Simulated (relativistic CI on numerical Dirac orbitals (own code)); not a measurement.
What each ingredient does to the levels of Pa64+

Base calculation: Dirac-Coulomb-Breit CI, KLI orbitals optimised for each configuration, QED by a radiative potential, unscaled Slater integrals.

CI space (outside the closed core [Ne]): 3s2 3p6 3d9, 3s2 3p5 3d10, 3s 3p6 3d10, 3s2 3p6 3d8 4s, 3s2 3p6 3d8 4p, 3s2 3p4 3d10 4s, 3s2 3p6 3d8 4d, 3s2 3p5 3d9 4s, 3s2 3p4 3d10 4p, 3s2 3p6 3d8 4f, 3s2 3p4 3d10 4d, 3s2 3p5 3d9 4p, 3s 3p5 3d10 4s, 3s2 3p6 3d7 4s2, 3s 3p5 3d10 4p, 3s2 3p5 3d9 4d. Levels of other configurations are missing.

Variants: (1) P86 correlation estimate; (2) Breit term removed; (3) one mean potential for all configurations. Shifts of the energy above 3s2 3p6 3d9 2D_5/2, in eV, for the lowest level and the first level of each name with at least 55 % of one term (blank where a level changes its place among those of its configuration and J or its character, or is not in the variant):

```
                  Level     Base   Δ(1)    Δ(2)   Δ(3)
     3s2 3p6 3d9 2D_5/2     0.00   0.00    0.00   0.00
     3s2 3p6 3d9 2D_3/2   180.13   0.00   +3.11  +0.02
   3s2 3p5 3d10 2P°_3/2   689.03  +0.35   +5.28  -0.30
   3s2 3p5 3d10 2P°_1/2  1568.83  +0.35  +14.04  -0.30
     3s 3p6 3d10 2S_1/2  1908.37  +0.52   +5.86  -0.11
  3s2 3p6 3d8 4s 4F_9/2  2680.40  +1.71   +2.42  +0.03
  3s2 3p6 3d8 4s 2F_7/2  2684.58  +1.71   +2.17  +0.07
  3s2 3p6 3d8 4s 4F_7/2  2859.84  +1.71   +5.16  +0.47
 3s2 3p6 3d8 4p 2P°_1/2  2860.57  +1.79   -3.69  -0.32
  3s2 3p6 3d8 4s 4F_5/2  2861.05  +1.71   +4.90  +0.48
  3s2 3p6 3d8 4s 2G_9/2  2878.55  +1.71   +6.61  +0.37
  3s2 3p6 3d8 4s 2G_7/2  2879.66  +1.71   +6.28  +0.38
  3s2 3p6 3d8 4s 2P_1/2  2882.82  +1.71   +3.16  +0.37
 3s2 3p6 3d8 4p 2H°_9/2  3017.38  +1.79   +4.04  +0.28
  3s2 3p6 3d8 4s 4F_3/2  3047.11  +1.71   +7.99  +0.85
3s2 3p6 3d8 4p 4G°_11/2  3135.08  +1.79   +3.06  +0.19
 3s2 3p6 3d8 4p 4F°_9/2  3139.31  +1.79   +2.71  +0.22
 3s2 3p6 3d8 4p 4G°_9/2  3314.47  +1.80   +5.75  +0.61
 3s2 3p6 3d8 4p 4F°_7/2  3316.88  +1.79   +5.42  +0.63
3s2 3p6 3d8 4p 2H°_11/2  3331.26  +1.79   +7.30  +0.52
```

At this charge energies of transitions that change n are usually good to better than 1 %, and those within a shell (Δn = 0) to a few per cent.

Ionisation energy from the two ground configurations alone: base 7341.02 eV; P86 correlation estimate 7343.33 eV; Breit term removed 7348.34 eV. The NIST ASD value (theoretical) is 7341 eV.

LS names give the leading component of a level, which can be under half, so a name can repeat, a term be missing and a line seem to break the LS rules.

Run times: 4 timed runs behind this needed 0.53 to 0.9 s of wall time each, on one thread (processor not recorded).
